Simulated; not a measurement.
Values are calculated unless marked as measured or tabulated.
Species: the zirconium ion Zr3+. Configuration: [Kr] 4d0.5 4f0.5 (fractional occupations, a model configuration). Level of theory: Dirac Kohn-Sham, PBEsol, spin-unpolarised, spherical densities, finite nucleus; open shells fill j = l - 1/2 first; Fermi nuclear charge, rms radius 4.2694 fm (a radial shooting solver on a logarithmic mesh with Libxc functionals).

Unscreened Slater integrals over Kohn-Sham orbitals (hartree). Large and small components are both included. Empty in this configuration: 4d5/2.

| integral | value |
|---|---|
| F0(4f5/2,4f5/2) | 0.21864 |
| F2(4f5/2,4f5/2) | 0.11220 |
| F4(4f5/2,4f5/2) | 0.072548 |
| F0(4f5/2,4d3/2) | 0.27702 |
| F2(4f5/2,4d3/2) | 0.090556 |
| G1(4f5/2,4d3/2) | 0.084521 |
| G3(4f5/2,4d3/2) | 0.049480 |
| F0(4f5/2,4p3/2) | 0.28387 |
| F2(4f5/2,4p3/2) | 0.067743 |
| G2(4f5/2,4p3/2) | 0.034331 |
| G4(4f5/2,4p3/2) | 0.022444 |
| F0(4f5/2,4p1/2) | 0.28418 |
| G2(4f5/2,4p1/2) | 0.032770 |
| F0(4f5/2,4d5/2) | 0.27683 |
| F2(4f5/2,4d5/2) | 0.091059 |
| F4(4f5/2,4d5/2) | 0.049067 |
| G1(4f5/2,4d5/2) | 0.085343 |
| G3(4f5/2,4d5/2) | 0.049978 |
| G5(4f5/2,4d5/2) | 0.034454 |
| F0(4d3/2,4d3/2) | 0.50866 |
| F2(4d3/2,4d3/2) | 0.25950 |
| F0(4d3/2,4p3/2) | 0.57290 |
| F2(4d3/2,4p3/2) | 0.28251 |
| G1(4d3/2,4p3/2) | 0.35044 |
| G3(4d3/2,4p3/2) | 0.21444 |
| F0(4d3/2,4p1/2) | 0.57687 |
| G1(4d3/2,4p1/2) | 0.34678 |
| F0(4d3/2,4d5/2) | 0.50711 |
| F2(4d3/2,4d5/2) | 0.25873 |
| G2(4d3/2,4d5/2) | 0.25867 |
| G4(4d3/2,4d5/2) | 0.17009 |
| F0(4p3/2,4p3/2) | 0.67215 |
| F2(4p3/2,4p3/2) | 0.35513 |
| F0(4p3/2,4p1/2) | 0.67897 |
| G2(4p3/2,4p1/2) | 0.35814 |
| F0(4p3/2,4d5/2) | 0.57059 |
| F2(4p3/2,4d5/2) | 0.28067 |
| G1(4p3/2,4d5/2) | 0.34731 |
| G3(4p3/2,4d5/2) | 0.21251 |
| F0(4p1/2,4p1/2) | 0.68606 |
| F0(4p1/2,4d5/2) | 0.57449 |
| G3(4p1/2,4d5/2) | 0.20998 |
| F0(4d5/2,4d5/2) | 0.50557 |
| F2(4d5/2,4d5/2) | 0.25799 |
| F4(4d5/2,4d5/2) | 0.16965 |

The calculation behind this took 0.12 s of wall time on one thread (processor not recorded).
